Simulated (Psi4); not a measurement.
The Psi4 input:
```
memory 2 GB

molecule mol {
1 2
  C     1.298426   -0.000350   -0.000139
  C    -0.000000   -0.000000   -0.000000
  C    -1.298426    0.000350    0.000139
  H     1.890776   -0.734607   -0.542867
  H     1.891288    0.733588    0.542461
  H    -1.890815    0.888706   -0.210728
  H    -1.891249   -0.887687    0.211134
}

set basis def2-svp
set reference uks

energy('m06-2x')
print_variables()
```

Q: What nuclear repulsion energy does M06-2X/def2-SVP (Psi4) give?

A: 59.3353 Eh

Q: Estimate the <S^2> that M06-2X/def2-SVP returns for this input.

A: 0.761

Q: What is the computed number of basis functions (M06-2X/def2-SVP)?

A: 62

Q: Estimate the total energy that M06-2X/def2-SVP returns for this input.

A: -116.1500 Eh

These values belong to the state on which the SCF converged, which isn't shown to be the lowest.

Q: Roughly what does it cost on one core?

A: about 21 core-seconds (a rough figure).
